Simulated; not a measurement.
All-electron atom: Bh+ in [Rn] 5f14 6d4 7s2. Method: Dirac Kohn-Sham, revPBE, spin-unpolarised, spherical densities, finite nucleus; open shells are shared between the two j in proportion to 2j + 1; Fermi nuclear charge, rms radius 5.97 fm (estimated from 0.836 A^(1/3) + 0.57 fm); computed with a radial shooting solver on a logarithmic mesh with Libxc functionals.

Spin-orbit splittings of the eigenvalues, e(l+1/2) - e(l-1/2), with zeta = 2 splitting/(2l+1) and mean radii in bohr:

shell  occ.  splitting (eV)  zeta (eV)  <r> j=l-1/2  <r> j=l+1/2
2p        6            8390       5593      0.03454      0.04705
3p        6            2007       1338       0.1074       0.1297
3d       10           362.3      144.9       0.1108       0.1171
4p        6           561.0      374.0       0.2446       0.2859
4d       10           94.87      37.95       0.2780       0.2894
4f       14           27.35      7.813       0.2696       0.2749
5p        6           154.1      102.7       0.5080       0.5920
5d       10           22.32      8.928       0.6346       0.6613
5f       14           4.086      1.167       0.8208       0.8428
6p        6           27.79      18.53        1.145        1.397
6d        4           1.859     0.7436        1.970        2.116

The calculation behind this took 0.28 s on one thread (processor not recorded).
